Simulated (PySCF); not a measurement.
**Structure from NMR data**

The spectra below were simulated for a compound C$_{5}$H$_{8}$O$_{2}$Si.

1H NMR (500 MHz, computed): δ 5.02 (t, 2H), 3.55 (br s, 1H), 2.51 (t, 2H), 2.24 (s, 3H).

13C{1H} NMR (computed): δ 194.1 (C), 99.7 (C), 87.3 (C), 41.2 (CH2), 5.2 (CH3).

All values are calculated (PySCF): σ from GIAO-PBE0/pcSseg-1, GFN2-xTB structure. In vacuum, relativity neglected, averaged over atoms made equivalent by symmetry, fast rotation or ring inversion, single conformer.

Shifts are taken against calculated references (same method and geometry level): TMS for 1H (σ = 31.72 ppm) and 13C (σ = 186.93 ppm).

Q: Which candidate is it?
A. CC#CC(=O)C[SiH2]O
B. C=C1OCC=C[SiH2]O1
C. Cc1cc([SiH2]O)co1

A: A. 

The formula gives 3 degrees of unsaturation (no ring in the answer). 5 carbon signals for 5 carbons: no two carbons are equivalent. Carbon types of the structure: 3 × C, 1 × CH2, 1 × CH3, leaving 3 H on heteroatoms. δC 194.1: carbonyl carbon of an ynone. δC 99.7, 87.3: alkyne carbon; the triple bond shields along its axis, which puts it between sp3 and sp2 carbons. δC 41.2: sp3 CH2 bonded to Si, α to a carbonyl; the adjacent C=O deshields it moderately. δC 5.2: propargylic methyl carbon; a saturated carbon with 1 carbon neighbour and no heteroatom attached. δH 2.51: hydrogen on an sp3 CH2 bonded to Si, α to a carbonyl; α to C=O.

The others: C=C1OCC=C[SiH2]O1 would give 6 signals for carbon-bound and other non-exchanging H, not 3; Cc1cc([SiH2]O)co1 would give 4 signals for carbon-bound and other non-exchanging H, not 3.

Exchangeable OH/NH protons stand at their gas-phase positions; hydrogen bonding in a real sample shifts them, mostly to higher δ. Shifts are as computed. Against solution values, carbons near 30 ppm lie about +3 ppm off and those near 130 ppm about +5 ppm. Of 1309 compounds with measured shifts, 239 miss one by over three times the rms of a fit or turn the order of signals round; such compounds aren't used in these exercises. No couplings were computed; multiplicities are counted from neighbouring protons, with m where these are inequivalent, close in shift, in a saturated or five-membered ring or joined by F or P, and br s for small geminal =CH2 splittings.

Run times: 3 timed runs behind this (PBE0/pcSseg-1 NMR shielding; inputs of 16 atoms) took 30 to 61 s of wall time each, on one thread of Arm Neoverse N1 or Arm Neoverse V1. The hosts were shared with other jobs.
